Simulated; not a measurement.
These are the eigenvalues of the occupied orbitals of an atom or ion with whole-number occupations (eV). All-electron calculation, Dirac Kohn-Sham, PBE, spin-unpolarised, spherical densities, point nucleus. Program: a radial shooting solver on a logarithmic mesh with Libxc functionals.

orbital  eigenvalue
1s1/2     -133036.5
2s1/2     -26176.50
2p1/2     -25309.03
2p3/2     -20303.29
3s1/2     -7449.033
3p1/2     -7057.742
3p3/2     -5884.206
3d3/2     -5284.193
3d5/2     -5053.405
4s1/2     -2653.422
4p1/2     -2474.400
4p3/2     -2153.652
4d3/2     -1874.589
4d5/2     -1815.869
4f5/2     -1449.695
4f7/2     -1433.235
5s1/2     -1262.545
5p1/2     -1184.753

Which element is it, and in what charge state? The configuration may be excited. Open shells, if any, fill j = l - 1/2 first.

Answer. Z = 97, berkelium, charge +33: Bk33+ in [Kr] 4d10 4f14 5s2 5p2. The list shows which subshells hold electrons but not how many an open one holds; the 1s level, -4889 hartree, gives Z - s = 98.9 by -(Z - s)^2/2, which with screening and relativity narrows Z to a few neighbours, and the depths of the outer levels then fix element, charge and occupations together.

Run time: the calculation behind this needed 0.2 s on one thread of Arm Neoverse N1. The host was shared with other jobs, which can slow a run.
